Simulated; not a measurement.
Results of a calculation; reference values are marked as such.
As V, 29 electrons, occupied as [Ar] 3d10 4s1 (the NIST ground configuration).

Code: a radial shooting solver on a logarithmic mesh with Libxc functionals. Model: non-relativistic Kohn-Sham, LDA (Slater exchange, Perdew-Wang correlation), spin-polarised, spherical densities, point nucleus; open shells are filled with parallel spins first.

Energy parts (hartree):
| part | energy |
|---|---|
| total | -2228.64810 |
| kinetic | 2226.66849 |
| electron-nucleus | -5281.32605 |
| Hartree | 904.32805 |
| exchange-correlation | -78.31859 |

Orbitals (lengths in bohr, moments of r in powers of bohr; <r^-3> diverges for s and p1/2):
1s up: occ. 1; eigenvalue (hartree) -425.2266; <r> 0.04644; <r^4> 0.00002120
1s down: occ. 1; eigenvalue (hartree) -425.2223; <r> 0.04644; <r^4> 0.00002120
2s up: occ. 1; eigenvalue (hartree) -54.94726; <r> 0.2070; <r^4> 0.004387
2s down: occ. 1; eigenvalue (hartree) -54.94486; <r> 0.2070; <r^4> 0.004387
2p up: occ. 3; eigenvalue (hartree) -49.38635; <r^-3> 1040; <r> 0.1789; <r^4> 0.003066
2p down: occ. 3; eigenvalue (hartree) -49.38376; <r^-3> 1040; <r> 0.1789; <r^4> 0.003066
3s up: occ. 1; eigenvalue (hartree) -8.57442; <r> 0.6099; <r^4> 0.2943
3s down: occ. 1; eigenvalue (hartree) -8.56878; <r> 0.6095; <r^4> 0.2928
3p up: occ. 3; eigenvalue (hartree) -6.69446; <r^-3> 143.5; <r> 0.6216; <r^4> 0.3530
3p down: occ. 3; eigenvalue (hartree) -6.68792; <r^-3> 143.8; <r> 0.6208; <r^4> 0.3498
3d up: occ. 5; eigenvalue (hartree) -3.37705; <r^-3> 17.21; <r> 0.6662; <r^4> 0.6848
3d down: occ. 5; eigenvalue (hartree) -3.36674; <r^-3> 17.32; <r> 0.6625; <r^4> 0.6611
4s up: occ. 1; eigenvalue (hartree) -2.10568; <r> 1.690; <r^4> 15.30
4s down: occ. 0; eigenvalue (hartree) -2.03884; <r> 1.692; <r^4> 15.58

The highest occupied level is 4s up at -57.299 eV. Spin moment in Bohr magnetons: 1. The density falls to 0.001 e/bohr^3 at r = 2.84 bohr. Summed over all electrons, <r^2> = 12.65 bohr^2, which gives a Langevin (diamagnetic) susceptibility term of -10 x 10^-6 cm^3/mol. Virial ratio -V/T = 2.00089. The spin density at the nucleus is 22.19 e/bohr^3 (1s 0.12, 2s 0.04, 3s -0.13, 4s 22.16), a Fermi contact field of 1.16e+03 T.

Time and hardware: the calculation behind this took 0.11 s of wall time on one thread (processor not recorded).
